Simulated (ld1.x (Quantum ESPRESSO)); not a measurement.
# Building the PAW potential for Cf (Z = 98) (PBE, scalar-relativistic).

Input for ld1.x (Quantum ESPRESSO) 7.5:

```
&input
   title='Cf', zed=98., rel=1, dft='PBE', iswitch=3,
   config='[Rn] 5f10 6d0 7s2 7p0',
   nld=4, rlderiv=3.20, eminld=-6.0, emaxld=5.0, deld=0.02
 /
 &inputp
   pseudotype=3, lpaw=.true., tm=.true., lloc=-2, rcloc=0.90,
   nlcc=.true., new_core_ps=.true., rcore=0.95,
   which_augfun='PSQ', rmatch_augfun_nc=.true.,
   file_pseudopw='Cf.UPF', file_wfcaegen='ae.wfc', file_wfcncgen='nc.wfc', file_beta='beta', file_chi='chi', file_wfcusgen='us.wfc'
 /
8
6S  1  0   2.00   0.00  2.30  2.40  0.0
7S  2  0   2.00   0.00  2.30  2.40  0.0
6P  2  1   6.00   0.00  2.75  2.95  0.0
7P  3  1   0.00   0.00  2.75  2.95  0.0
6D  3  2   0.00   0.00  1.00  1.00  0.0
6D  3  2   0.00   0.75  1.00  1.00  0.0
5F  4  3  10.00   0.00  1.45  1.60  0.0
5F  4  3   0.00   3.35  1.45  1.60  0.0
 &test
   configts(1)='5f10 6s2 6p6 6d0 7s2 7p0'
 /
```

Command:

```bash
ld1.x < Cf.in > Cf.out
```

The program printed (shortened: banner, matrices, multipoles, cross overlaps and the repeated all-electron block are left out):

```
[... start of the log left out ...]
     s(5D/5D) =  1.000000  <r> =   0.7732  <r2> =    0.6788  r(max) =   0.7065
     s(4F/4F) =  1.000000  <r> =   0.3156  <r2> =    0.1159  r(max) =   0.2567
     s(6P/6P) =  1.000000  <r> =   1.6599  <r2> =    3.1175  r(max) =   1.4406
     s(5F/5F) =  1.000000  <r> =   1.2030  <r2> =    1.8385  r(max) =   0.8737
     s(6D/6D) =  1.000000  <r> =   4.0011  <r2> =   20.7498  r(max) =   2.4352
     s(7S/7S) =  1.000000  <r> =   3.9391  <r2> =   17.6986  r(max) =   3.2872
     s(7P/7P) =  1.000000  <r> =   6.4068  <r2> =   47.6895  r(max) =   5.0913

     ------------------------ End of All-electron run ------------------------

     --------------------- Generating PAW atomic setup --------------------

      Generating local potential from pseudized AE potential:
      Matching radius rcloc =   0.9000
      Enforcing V''(0)=0 (lloc=-2)

      Local pseudo, rcloc= 0.896 Estimated cut-off energy=    39.37 Ry

      Computing core charge for nlcc:

       r > 0.95 : true rho core
      Core charge pseudized with two Bessel functions
      Integrated core pseudo-charge :  29.94
      Wfc-us  6S rcutus= 2.375  Estimated cut-off energy=    10.21 Ry
      Wfc-us  7S rcutus= 2.375  Estimated cut-off energy=    20.64 Ry
      Wfc-us  6P rcutus= 2.974  Estimated cut-off energy=     9.89 Ry
      Wfc-us  7P rcutus= 2.974  Estimated cut-off energy=    18.45 Ry
      Wfc-us  5F rcutus= 1.592  Estimated cut-off energy=    62.76 Ry
      Wfc-us  5F rcutus= 1.592  Estimated cut-off energy=   106.74 Ry

 %%%%%%%%%%%%%%%%%%%%%%%%%%%%%%%%%%%%%%%%%%%%%%%%%%%%%%%%%%%%%%%%%%%%%%%%%%%%%%
     Error in routine invmat (5):
     error in DGETRF
 %%%%%%%%%%%%%%%%%%%%%%%%%%%%%%%%%%%%%%%%%%%%%%%%%%%%%%%%%%%%%%%%%%%%%%%%%%%%%%

     stopping ...
```

The run stopped because a PAW channel has rcut = rcutus, so it is not pseudised and its block of the matrix B = ⟨φ|χ⟩ is zero.

The run took about 0.18 s on one core of a shared server CPU.
